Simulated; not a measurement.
The numbers below are computed, except where a source is named.
The magnesium ion Mg5+, configuration [He] 2s1.5 2p3 3d0.5 (fractional occupations, a model configuration).

Code: a radial shooting solver on a logarithmic mesh with Libxc functionals. Model: scalar-relativistic Kohn-Sham, HCTH/407, spin-polarised, spherical densities, point nucleus; open shells are filled with parallel spins first.

Energy parts (hartree):
total: -184.72880
kinetic: 185.01519
electron-nucleus: -409.19122
Hartree: 52.46650
exchange-correlation: -13.01927

Orbitals (lengths in bohr, moments of r in powers of bohr; <r^-3> diverges for s and p1/2; r(90%) holds 90 % of the orbital's charge):
orbital  occ.  eigenvalue (hartree)  r(90%)  <r^-3>    <r^2>   <1/r>
1s up       1             -52.19859   0.234       -  0.02298   11.62
1s down     1             -51.99652   0.232       -  0.02268   11.66
2s up       1              -7.69587   0.948       -   0.4429   2.392
2s down   0.5              -7.07042   0.996       -   0.4795   2.292
2p up       3              -6.61950   0.910   36.29   0.3798   2.303
2p down     0              -5.92942   0.973   33.81   0.4247   2.216
3d up     0.5              -1.79827    2.53  0.8069    3.127  0.7344

The highest occupied level is 3d up at -48.933 eV. The configuration is held as typed, so some empty levels lie below it. Spin moment in Bohr magnetons: 4. The density falls to 0.001 e/bohr^3 at r = 2.61 bohr. Summed over all electrons, <r^2> = 3.431 bohr^2, which gives a Langevin (diamagnetic) susceptibility term of -2.72 x 10^-6 cm^3/mol.

The run behind this took 0.08 s (wall time) on one thread (processor not recorded).
